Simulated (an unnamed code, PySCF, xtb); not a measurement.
Pulling on the Mg1–H2 bond in H4MgSi (SMILES [MgH][SiH3]) (multiplicity 1 held, fragments rigid). Energies count from the point at 1.702 Å.
Geometry at that point (charge 0, multiplicity 1):
```tsv
atom	x (Å)	y (Å)	z (Å)
Mg	-1.2739	-0.6992	-0.1785
H	-2.7546	-1.5120	-0.3860
Si	0.9718	0.5334	0.1362
H	1.6131	0.2497	1.4524
H	0.8377	2.0169	0.0636
H	1.9863	0.1688	-0.8943
```

| level | energy at R = 5.446 Å (kcal/mol) | cost |
|---|---|---|
| GFN2-xTB | 79.26 | - |
| R-HF/3-21G | 140.23 | - |
| R-HF/6-31G* | 135.02 | - |
| U-HF/6-31G* | 50.75 | - |
| R-HF/def2-TZVPPD | 125.40 | - |
| U-HF/def2-TZVPPD | 51.37 | - |
| R-PBE/def2-TZVPPD | 87.01 | ×1 |
| U-PBE/def2-TZVPPD | 66.67 | - |
| R-r2SCAN/def2-TZVPPD | 94.92 | ×3 |
| U-r2SCAN/def2-TZVPPD | 68.05 | - |
| R-B3LYP/6-31G* | 100.02 | - |
| R-B3LYP/def2-TZVPPD | 96.33 | ×1 |
| U-B3LYP/def2-TZVPPD | 70.66 | - |
| R-wB97X-V/def2-TZVPPD | 121.04 | ×2 |
| U-wB97X-V/def2-TZVPPD | 73.00 | - |
| R-MP2/6-31G* | 94.30 | - |
| R-MP2/def2-TZVPPD | 102.28 | - |
| U-MP2/def2-TZVPPD | 67.01 | - |
| R-SCS-MP2/def2-TZVPPD | 97.85 | - |
| U-SCS-MP2/def2-TZVPPD | 70.32 | - |
| R-CCSD/def2-TZVPPD | 76.35 | - |
| U-CCSD/def2-TZVPPD | 70.83 | - |
| R-CCSD(T)/def2-TZVPPD | 59.50 | ×4 |
| U-CCSD(T)/def2-TZVPPD | 70.76 | - |
| CASSCF(2,2)/def2-TZVPPD | 61.70 | - |
| SC-NEVPT2 on CASSCF(2,2)/def2-TZVPPD | 67.01 | - |
| FIC-NEVPT4(SD) on CASSCF(2,2)/def2-TZVPPD | 70.22 | - |
| FIC-MRCISD on CASSCF(2,2)/def2-TZVPPD | 69.85 | - |
| FIC-MRCISD+Q on CASSCF(2,2)/def2-TZVPPD | 70.89 | - |

The rows run from 50.75 (U-HF/6-31G*) to 140.23 kcal/mol (R-HF/3-21G). In def2-TZVPPD the value moves U-HF 51.37, U-MP2 67.01, U-CCSD 70.83, U-CCSD(T) 70.76, a shift of 19.39 from U-HF to U-CCSD(T). The 4 U-functionals in def2-TZVPPD without D3 or D4 span 6.33, from U-PBE to U-wB97X-V. At this distance R-CCSD (76.35) ends too high and R-CCSD(T) (59.50) too low, beside 70.76 from U-CCSD(T) and 70.89 from FIC-MRCISD+Q: this is a failure of coupled cluster on a closed-shell reference as the bond breaks, not the bond's true energy.

R- and RO- levels are restricted; in cc, def2 and unpolarised 6-31G sets they are followed outwards from rest. Unrestricted levels (U-) break spin symmetry where that is lower. Active spaces are followed from a long bond inwards. Curves can end on different states.

Frozen-core correlation. Rows in 3-21G, 6-31G* carry no dispersion term and start afresh at each structure (6-31G* with six Cartesian d functions). MP2/6-31G* freezes PySCF's default core, which is smaller on s-block atoms.

Doubts at one or more of the structures used: a restricted determinant that unrestricted orbitals would lower (R-HF/3-21G, R-HF/6-31G*, R-HF/def2-TZVPPD, R-PBE/def2-TZVPPD, R-r2SCAN/def2-TZVPPD, R-B3LYP/6-31G*, R-B3LYP/def2-TZVPPD, R-wB97X-V/def2-TZVPPD, R-MP2/6-31G*, R-MP2/def2-TZVPPD, R-SCS-MP2/def2-TZVPPD, R-CCSD/def2-TZVPPD, R-CCSD(T)/def2-TZVPPD); a spin-contaminated determinant (U-HF/6-31G*, U-HF/def2-TZVPPD, U-PBE/def2-TZVPPD, U-r2SCAN/def2-TZVPPD, U-B3LYP/def2-TZVPPD, U-wB97X-V/def2-TZVPPD, U-MP2/def2-TZVPPD, U-SCS-MP2/def2-TZVPPD, U-CCSD/def2-TZVPPD, U-CCSD(T)/def2-TZVPPD); other coupled-cluster roots lie near (R-CCSD/def2-TZVPPD, R-CCSD(T)/def2-TZVPPD); T1 above 0.05 (R-CCSD/def2-TZVPPD, R-CCSD(T)/def2-TZVPPD).

Codes used: unnamed code; PySCF for 3-21G rows, 6-31G* rows; xtb for the GFN methods. Values without a source in brackets are computed. The GFN methods have no spin term and hold the electronic entropy of 300 K.

Costs are rough ratios of core time to R-PBE/def2-TZVPPD (about 6 s over the structures, on one shared machine); a dash marks a level with no comparable run of its own.
